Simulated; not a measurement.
# Nudged elastic band run: CH$_{7}$ClN$_{2}$OSi

The input (input.yaml):

```yaml
crystal:
  periodic: [false, false, false]
  atoms:
    - { symbol: "N", position_ang: [0.164079, -1.84146, 0.192163] }
    - { symbol: C, position_ang: [-0.623927, -0.721307, 0.690133] }
    - { symbol: Si, position_ang: [0.183757, 0.86477, 0.111298] }
    - { symbol: "N", position_ang: [0.346054, 0.734068, -1.588046] }
    - { symbol: O, position_ang: [-0.615069, 2.25267, 0.536036] }
    - { symbol: Cl, position_ang: [1.998126, 0.99143, 1.133085] }
    - { symbol: H, position_ang: [-0.266853, -2.731613, 0.432642] }
    - { symbol: H, position_ang: [1.08381, -1.838555, 0.631477] }
    - { symbol: H, position_ang: [-1.627482, -0.749926, 0.229283] }
    - { symbol: H, position_ang: [-0.78724, -0.692035, 1.787559] }
    - { symbol: H, position_ang: [0.945698, 1.363149, -2.110463] }
    - { symbol: H, position_ang: [0.45962, -0.227551, -1.902776] }
    - { symbol: H, position_ang: [-1.240072, 2.56156, -0.127489] }
basis:
  gaussian: { orbitals: def2-SVP }
hamiltonian:
  xc: pbe0
  dispersion: d4
neb:
  order_check: false
  images: 9
  f_tol: 0.03
  max_iterations: 30
  final_atoms:
    - { symbol: "N", position_ang: [0.07522983, -1.99499711, 0.67462962] }
    - { symbol: C, position_ang: [-0.69071086, -0.75378497, 0.75173088] }
    - { symbol: Si, position_ang: [0.1666816, 0.78163119, 0.09707412] }
    - { symbol: "N", position_ang: [0.27530927, 0.71418262, -1.61876685] }
    - { symbol: O, position_ang: [-0.53031508, 2.21827819, 0.5450558] }
    - { symbol: Cl, position_ang: [2.03859622, 0.8100895, 1.01968292] }
    - { symbol: H, position_ang: [0.26012329, -2.24698845, -0.29426565] }
    - { symbol: H, position_ang: [0.9888181, -1.85975901, 1.10624284] }
    - { symbol: H, position_ang: [-1.65486539, -0.885341, 0.2285683] }
    - { symbol: H, position_ang: [-0.96672241, -0.56262215, 1.80372486] }
    - { symbol: H, position_ang: [0.90622974, 1.34379713, -2.10469716] }
    - { symbol: H, position_ang: [0.27010001, -0.19153925, -2.07522] }
    - { symbol: H, position_ang: [-1.11797332, 2.59225332, -0.11885769] }
  initial_path:
    images:
      - { positions_ang: [[0.164079, -1.84146, 0.192163], [-0.623927, -0.721307, 0.690133], [0.183757, 0.86477, 0.111298], [0.346054, 0.734068, -1.588046], [-0.615069, 2.25267, 0.536036], [1.998126, 0.99143, 1.133085], [-0.266853, -2.731613, 0.432642], [1.08381, -1.838555, 0.631477], [-1.627482, -0.749926, 0.229283], [-0.78724, -0.692035, 1.787559], [0.945698, 1.363149, -2.110463], [0.45962, -0.227551, -1.902776], [-1.240072, 2.56156, -0.127489]] }
      - { positions_ang: [[0.1560288, -1.86825465, 0.21079527], [-0.62037183, -0.72578492, 0.71652755], [0.16611825, 0.86414341, 0.11907218], [0.35629097, 0.74917318, -1.57526594], [-0.64367399, 2.24644308, 0.499734], [1.99119226, 1.03627029, 1.10265087], [-0.3202487, -2.72584447, 0.37436645], [1.0885775, -1.83110601, 0.54289316], [-1.63326677, -0.75381108, 0.300016], [-0.73940281, -0.70620542, 1.81796046], [0.99700623, 1.33947771, -2.0314867], [0.46383831, -0.21792207, -1.86833761], [-1.2415872, 2.55862093, -0.19402367]] }
      - { positions_ang: [[0.1479786, -1.8950493, 0.22942754], [-0.61681667, -0.73026284, 0.7429221], [0.1484795, 0.86351683, 0.12684637], [0.36652794, 0.76427836, -1.56248588], [-0.67227899, 2.24021616, 0.463432], [1.98425851, 1.08111058, 1.07221674], [-0.3736444, -2.72007594, 0.3160909], [1.093345, -1.82365702, 0.45430931], [-1.63905154, -0.75769615, 0.370749], [-0.69156562, -0.72037583, 1.84836191], [1.04831445, 1.31580643, -1.95251041], [0.46805662, -0.20829315, -1.83389922], [-1.24310239, 2.55568187, -0.26055835]] }
      - { positions_ang: [[0.1399284, -1.92184394, 0.24805981], [-0.6132615, -0.73474077, 0.76931665], [0.13084076, 0.86289024, 0.13462055], [0.3767649, 0.77938355, -1.54970582], [-0.70088398, 2.23398924, 0.42712999], [1.97732477, 1.12595087, 1.04178261], [-0.42704011, -2.71430741, 0.25781535], [1.09811249, -1.81620802, 0.36572547], [-1.64483631, -0.76158123, 0.44148199], [-0.64372844, -0.73454625, 1.87876337], [1.09962268, 1.29213514, -1.87353411], [0.47227493, -0.19866422, -1.79946083], [-1.24461759, 2.5527428, -0.32709302]] }
      - { positions_ang: [[0.1318782, -1.94863859, 0.26669207], [-0.60970634, -0.73921869, 0.7957112], [0.11320201, 0.86226365, 0.14239474], [0.38700187, 0.79448873, -1.53692576], [-0.72948898, 2.22776232, 0.39082799], [1.97039102, 1.17079117, 1.01134849], [-0.48043581, -2.70853888, 0.19953979], [1.10287999, -1.80875903, 0.27714162], [-1.65062108, -0.76546631, 0.51221499], [-0.59589125, -0.74871666, 1.90916482], [1.1509309, 1.26846385, -1.79455782], [0.47649325, -0.1890353, -1.76502244], [-1.24613279, 2.54980374, -0.3936277]] }
      - { positions_ang: [[0.12382799, -1.97543324, 0.28532434], [-0.60615117, -0.74369661, 0.82210575], [0.09556326, 0.86163707, 0.15016892], [0.39723884, 0.80959391, -1.5241457], [-0.75809397, 2.2215354, 0.35452599], [1.96345728, 1.21563146, 0.98091436], [-0.53383151, -2.70277035, 0.14126424], [1.10764749, -1.80131004, 0.18855778], [-1.65640585, -0.76935138, 0.58294799], [-0.54805406, -0.76288708, 1.93956628], [1.20223913, 1.24479257, -1.71558152], [0.48071156, -0.17940637, -1.73058405], [-1.24764799, 2.54686467, -0.46016237]] }
      - { positions_ang: [[0.11410836, -1.97934601, 0.3631854], [-0.62306311, -0.74571428, 0.80803077], [0.10978693, 0.84563589, 0.13954996], [0.37285293, 0.79051165, -1.54306993], [-0.71253819, 2.22088396, 0.39263195], [1.97848506, 1.13452307, 0.98866807], [-0.37504055, -2.61161397, 0.05415826], [1.08388161, -1.81299983, 0.37209479], [-1.65609776, -0.79254931, 0.51207205], [-0.63178773, -0.72283409, 1.91239799], [1.14303725, 1.26459348, -1.79340465], [0.43858925, -0.18183295, -1.79951124], [-1.22171305, 2.5559424, -0.39190144]] }
      - { positions_ang: [[0.10438873, -1.98325879, 0.44104645], [-0.63997505, -0.74773195, 0.7939558], [0.1240106, 0.82963472, 0.128931], [0.34846701, 0.77142939, -1.56199416], [-0.66698241, 2.22023252, 0.43073791], [1.99351285, 1.05341468, 0.99642178], [-0.21624959, -2.52045759, -0.03294771], [1.06011573, -1.82468963, 0.5556318], [-1.65578966, -0.81574723, 0.44119611], [-0.7155214, -0.68278111, 1.88522971], [1.08383537, 1.28439439, -1.87122778], [0.39646694, -0.18425952, -1.86843843], [-1.19577812, 2.56502013, -0.3236405]] }
      - { positions_ang: [[0.0946691, -1.98717156, 0.51890751], [-0.65688698, -0.74974962, 0.77988083], [0.13823426, 0.81363354, 0.11831204], [0.3240811, 0.75234713, -1.58091839], [-0.62142664, 2.21958107, 0.46884387], [2.00854064, 0.97230629, 1.0041755], [-0.05745863, -2.42930121, -0.12005369], [1.03634985, -1.83637942, 0.73916882], [-1.65548157, -0.83894515, 0.37032018], [-0.79925507, -0.64272812, 1.85806143], [1.02463349, 1.3041953, -1.9490509], [0.35434463, -0.1866861, -1.93736562], [-1.16984318, 2.57409786, -0.25537956]] }
      - { positions_ang: [[0.08494947, -1.99108433, 0.59676856], [-0.67379892, -0.7517673, 0.76580585], [0.15245793, 0.79763237, 0.10769308], [0.29969518, 0.73326487, -1.59984262], [-0.57587086, 2.21892963, 0.50694983], [2.02356843, 0.8911979, 1.01192921], [0.10133233, -2.33814483, -0.20715967], [1.01258398, -1.84806922, 0.92270583], [-1.65517348, -0.86214308, 0.29944424], [-0.88298874, -0.60267514, 1.83089314], [0.96543161, 1.32399622, -2.02687403], [0.31222232, -0.18911267, -2.00629281], [-1.14390825, 2.58317559, -0.18711863]] }
      - { positions_ang: [[0.07522983, -1.99499711, 0.67462962], [-0.69071086, -0.75378497, 0.75173088], [0.1666816, 0.78163119, 0.09707412], [0.27530927, 0.71418262, -1.61876685], [-0.53031508, 2.21827819, 0.5450558], [2.03859622, 0.8100895, 1.01968292], [0.26012329, -2.24698845, -0.29426565], [0.9888181, -1.85975901, 1.10624284], [-1.65486539, -0.885341, 0.2285683], [-0.96672241, -0.56262215, 1.80372486], [0.90622974, 1.34379713, -2.10469716], [0.27010001, -0.19153925, -2.07522], [-1.11797332, 2.59225332, -0.11885769]] }
```

Command:

```bash
$ dft run input.yaml --threads 2 --pin off --max-ram 3072MiB --backend cpu --events-out ev --progress --plain --runs-dir out
```

Output, in part (warnings, iteration lines, the closing report on the highest movable image, with atoms numbered from 0):

```
NEB end point (image 0): max|allowed force component| = 5.555e-3 eV/Å (the criterion of neb.relax_end_points is 1.000e-2)
NEB end point (image 10): max|allowed force component| = 1.282e-2 eV/Å (the criterion of neb.relax_end_points is 1.000e-2)
NEB iter   1: max|band force component| = 1.735e1 eV/Å  barrier→ = 2.6272 eV  barrier← = 2.5079 eV  Δτ_max = 0.1950 Å  (297 SCF iters)
NEB iter   2: max|band force component| = 2.484e0 eV/Å  barrier→ = 0.5096 eV  barrier← = 0.3902 eV  Δτ_max = 0.1965 Å  (255 SCF iters)
NEB iter   3: max|band force component| = 1.139e0 eV/Å  barrier→ = 0.2986 eV  barrier← = 0.1793 eV  Δτ_max = 0.1972 Å  (247 SCF iters)
NEB iter   4: max|band force component| = 5.652e-1 eV/Å  barrier→ = 0.2536 eV  barrier← = 0.1342 eV  Δτ_max = 0.1985 Å  (246 SCF iters)
NEB iter   5: max|band force component| = 9.134e-1 eV/Å  barrier→ = 0.3031 eV  barrier← = 0.1837 eV  Δτ_max = 0.0956 Å  (245 SCF iters)
NEB iter   6: max|band force component| = 7.079e-1 eV/Å  barrier→ = 0.2796 eV  barrier← = 0.1602 eV  Δτ_max = 0.1011 Å  (245 SCF iters)
NEB iter   7: max|band force component| = 5.066e-1 eV/Å  barrier→ = 0.2553 eV  barrier← = 0.1360 eV  Δτ_max = 0.0466 Å  (243 SCF iters)
NEB iter   8: max|band force component| = 2.414e-1 eV/Å  barrier→ = 0.2479 eV  barrier← = 0.1286 eV  CI = image 4  Δτ_max = 0.0988 Å  (245 SCF iters)
NEB iter   9: max|band force component| = 1.971e-1 eV/Å  barrier→ = 0.2619 eV  barrier← = 0.1425 eV  CI = image 4  Δτ_max = 0.0500 Å  (241 SCF iters)
NEB iter  10: max|band force component| = 1.136e-1 eV/Å  barrier→ = 0.2584 eV  barrier← = 0.1390 eV  CI = image 4  Δτ_max = 0.0350 Å  (235 SCF iters)
NEB iter  11: max|band force component| = 6.089e-2 eV/Å  barrier→ = 0.2577 eV  barrier← = 0.1383 eV  CI = image 4  Δτ_max = 0.0222 Å  (235 SCF iters)
NEB iter  12: max|band force component| = 3.703e-2 eV/Å  barrier→ = 0.2574 eV  barrier← = 0.1380 eV  CI = image 4  Δτ_max = 0.0070 Å  (233 SCF iters)
NEB iter  13: max|band force component| = 1.350e-2 eV/Å  barrier→ = 0.2573 eV  barrier← = 0.1379 eV  CI = image 4  Δτ_max = 0.0000 Å  (463 SCF iters)
Total energy: -26556.76316855 eV, -975.9430456235 hartree
Atom 0 at     0.168612    -1.863177     0.504095 Å, force     0.008640    -0.006843    -0.001106 eV/Å
Atom 1 at    -0.640456    -0.708442     0.781276 Å, force    -0.003840     0.005234    -0.001919 eV/Å
Atom 2 at     0.173156     0.845917     0.125093 Å, force    -0.004093    -0.001676     0.001411 eV/Å
Atom 3 at     0.296265     0.685259    -1.581904 Å, force    -0.000749    -0.007456    -0.003253 eV/Å
Atom 4 at    -0.578448     2.271639     0.513958 Å, force     0.003355     0.002046    -0.000617 eV/Å
Atom 5 at     2.027637     0.968011     1.074247 Å, force     0.000967     0.002478     0.000314 eV/Å
Atom 6 at    -0.188558    -2.636856    -0.029266 Å, force    -0.007153     0.000832    -0.000968 eV/Å
Atom 7 at     1.161869    -1.829041     0.672744 Å, force     0.004183     0.001474     0.003181 eV/Å
Atom 8 at    -1.607119    -0.799132     0.255869 Å, force    -0.002502    -0.000486    -0.000605 eV/Å
Atom 9 at    -0.902206    -0.588199     1.853685 Å, force    -0.000512    -0.002159     0.003781 eV/Å
Atom 10 at     0.893752     1.314595    -2.107949 Å, force     0.001782     0.005097     0.000838 eV/Å
Atom 11 at     0.427978    -0.270054    -1.903124 Å, force     0.000309     0.001263    -0.001737 eV/Å
Atom 12 at    -1.211982     2.574680    -0.143822 Å, force    -0.000387     0.000197     0.000679 eV/Å
Dipole moment:    -0.275883    -0.275345    -0.625252 e Å
```

The forces met the threshold. A vibrational analysis at the climbing image gives one clearly imaginary mode, 605i cm⁻¹: a first-order saddle point.

Final band (atoms are numbered from 1 in the order of the input):

```tsv
image	path coordinate (Å)	energy (eV)	height of N1 over the plane of its neighbours (Å)
0	0.00	0.000	-0.38
1	0.19	0.008	-0.37
2	0.38	0.055	-0.30
3	0.57	0.180	-0.13
4	0.76	0.257	0.07
5	0.95	0.207	0.26
6	1.14	0.164	0.34
7	1.33	0.140	0.37
8	1.52	0.126	0.38
9	1.71	0.121	0.39
10	1.90	0.119	0.39
```

Time of the run: 7.8 min on 2 threads of Arm Neoverse V2, on a shared host, peak memory 0.35 GiB.
